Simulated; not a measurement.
## Which method gave which barrier?

Saddle point of CH$_{5}$AlOS, closed shell (CH₅AlOS ([CH3][O][AlH][SH]) → CH₃AlO ([CH2]1[O][AlH]1) + H₂S (still joined by a long Al–S bond); bonds formed: Al1–C4, S2–H5; bonds broken: C4–H5; bonds weakened to dative contacts: Al1–S2), PBE0-D4/def2-TZVP structure:

Al1  (-0.410, -0.932, 0.131)
S2  (0.963, -0.322, -1.758)
O3  (-1.641, 0.270, 0.027)
C4  (-0.547, 0.905, 0.748)
H5  (0.838, 0.472, -0.541)
H6  (-0.276, -2.429, 0.579)
H7  (2.099, -0.878, -1.301)
H8  (-0.766, 1.051, 1.810)
H9  (-0.260, 1.863, 0.304)
(Å)

Computed with an electronic-structure code (basis: def2-TZVPP, with def2-QZVPP for the basis limit); correlated methods freeze the cores. B3LYP uses VWN-RPA correlation. Extrapolation: Hartree–Fock as exp(−7.88 √X), correlation as X^−2.97. Four methods, as single points on the PBE0-D4 structures, gave these electronic barriers from the start structure: 3.001, 3.211, 3.526, 4.068 eV.

Task: The methods were, in alphabetical order, B3LYP-D4, BHLYP-D4, BLYP-D4, HF. Which gave which? (Judge from chemistry; the calculation decides.)

Result: The calculation gives: BLYP-D4 3.001; B3LYP-D4 3.211; BHLYP-D4 3.526; HF 4.068 eV. For comparison, CCSD(T) at an estimated basis limit (MP2 extrapolated from triple and quadruple zeta, plus CCSD(T) − MP2 in triple zeta) gives 3.253 eV.

The T1 diagnostic stays at or below 0.016.

Labels in which every atom is bracketed show which atoms are joined, not bond orders.

For scale, one of the runs: CCSD(T)/def2-TZVPP, 216 basis functions, launched by `dft run in.yaml --threads 4 --pin off --events-out ev --progress --plain --max-ram 9574MiB`. Time: 43 s of wall clock on 4 CPU threads of an Arm Neoverse V2; the host was shared. Peak host memory: 3 GiB.
